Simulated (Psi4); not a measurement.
CH3S (SMILES [CH2]S), doublet, at a GFN2-xTB geometry.

The Psi4 input:
```
memory 2 GB

molecule {
0 2
  C     0.08133729    1.12203680   -0.12550724
  S    -0.07291609   -0.56203814    0.13309778
  H     0.80181200   -0.95782336   -0.79481219
  H    -0.53276719    1.73924269    0.49787221
  H     0.40958879    1.47897019   -1.07958105
}

set basis pcseg-1
set reference uhf

energy('scf')
print_variables()
```

Q: What does this run give for the <S^2>, nuclear repulsion energy, dipole moment?

A: 
- <S^2>: 0.764
- nuclear repulsion energy: 51.0672 Eh
- dipole moment: 1.27 D

The <S^2> and dipole moment belong to the state on which the SCF converged, which isn't shown to be the lowest. The nuclear repulsion energy depends only on the geometry.
